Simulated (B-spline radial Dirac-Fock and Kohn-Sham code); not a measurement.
X-ray scattering factor of Rn⁴⁴⁺

System: Rn⁴⁴⁺, configuration [Kr] 4d6.

The run's input, task.json:

```json
{"items": [{
  "Z": 86,
  "q": 44,
  "cfg": [[1, 0, 2], [2, 0, 2], [2, 1, 6], [3, 0, 2], [3, 1, 6], [3, 2, 10], [4, 0, 2], [4, 1, 6], [4, 2, 6]],
  "A": 222,
  "rrms": 5.6915,
  "do": ["scatter"],
  "s": [0.0, 0.07, 0.09, 0.1, 0.12, 0.14, 0.17, 0.2, 0.24, 0.28, 0.33, 0.39, 0.47, 0.55, 0.65, 0.77, 0.91, 1.07, 1.27, 1.5, 1.77, 2.09, 2.47],
  "pz": [0, 0.1, 0.2, 0.3, 0.4, 0.5, 0.6, 0.8, 1.0, 1.2, 1.4, 1.6, 1.8, 2.0, 2.5, 3.0, 4.0, 5.0, 7.0, 10.0, 15.0, 20.0, 30.0, 40.0, 60.0, 100.0],
  "hv_scatter": [1000, 8047.8, 10000, 17479.3, 30000, 100000, 500000, 1000000]
}]}
```

Run with: `python xray_run.py task.json out`

Level of theory: configuration-average Dirac-Fock orbitals; an atomic code on a B-spline grid. f₀ is the Fourier transform of the spherical electron density, S the Waller-Hartree incoherent function, and s = sin θ/λ.

| s (Å⁻¹) | f₀ | S |
| --- | --- | --- |
| 0 | 42.000 | 0.000 |
| 0.07 | 41.914 | 0.074 |
| 0.09 | 41.857 | 0.122 |
| 0.1 | 41.824 | 0.151 |
| 0.12 | 41.747 | 0.217 |
| 0.14 | 41.656 | 0.294 |
| 0.17 | 41.495 | 0.431 |
| 0.2 | 41.304 | 0.593 |
| 0.24 | 41.003 | 0.846 |
| 0.28 | 40.653 | 1.139 |
| 0.33 | 40.149 | 1.557 |
| 0.39 | 39.452 | 2.125 |
| 0.47 | 38.385 | 2.980 |
| 0.55 | 37.183 | 3.920 |
| 0.65 | 35.534 | 5.174 |
| 0.77 | 33.412 | 6.734 |
| 0.91 | 30.855 | 8.555 |
| 1.07 | 27.984 | 10.563 |
| 1.27 | 24.683 | 12.906 |
| 1.5 | 21.473 | 15.363 |
| 1.77 | 18.556 | 17.943 |
| 2.09 | 16.057 | 20.582 |
| 2.47 | 13.880 | 23.157 |

f₀ starts at the number of electrons, 42, and has fallen to half at s ≈ 1.54 Å⁻¹. The sum of ⟨r²⟩ over the electrons is 2.395 bohr².

Values without a named source are computed, but for edge energies of neutral atoms, which are taken from tables.
